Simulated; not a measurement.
PBE against PBE0 for TiI4, multiplicity 1. Each level is taken at its own relaxed geometries (where no basis is named, def2-TZVP with def2 ECPs; DFT functionals carry a dispersion term only where D3 is named).

The structure compared is the lowest at PBE0 among those that both levels reach and that pass the checks made (modes over 15 cm⁻¹, clear bonding, no singlet with degenerate open orbitals and, where defined, T1 under 0.022 for singlets or 0.03 for open shells and <S²> within 0.1 of the pure value). Its geometry at PBE0:

```xyz
5

Ti     0.0000     0.0002     0.0000
I      2.0492    -0.8773    -1.1969
I      0.5948     0.5504     2.3969
I     -0.8281     2.0882    -1.1646
I     -1.8159    -1.7614    -0.0355
```
Charge 0, spin multiplicity 1.

```json
[
 {"quantity": "mean I–Ti bond (Å)", "PBE": "2.554", "PBE0": "2.530", "PBE − PBE0": "+0.024"},
 {"quantity": "highest mode (cm⁻¹)", "PBE": "316", "PBE0": "331", "PBE − PBE0": "-16"},
 {"quantity": "harmonic zero-point energy (kcal/mol)", "PBE": "1.97", "PBE0": "2.07", "PBE − PBE0": "-0.10"}
]
```

The ab initio and DFT runs are restricted. Only some starts were tried; other isomers or loose complexes may lie lower. Modes are matched by rank, not by symmetry. 

PBE0 is itself an approximate functional, so these are differences between two approximations. Differences are taken before rounding.
Like structures have the same bonds, angles within 12° and torsions within 30°; open shells and d-metal species must also agree within 0.045 Å and 12 % in the top mode, and such a diatomic may not be both longer by over 0.015 Å and stiffer by over 3 % at one level, to screen out the grossest mismatches of electronic state.
Bonds are judged by distance (1.2 times the sum of covalent radii, 1.32 for bridging hydrogen, 1.5 where pieces are held stiffly; atoms across a flat four-ring of two O, N, S or halogen bridges, and doubly bridged s-block atoms, are not joined).
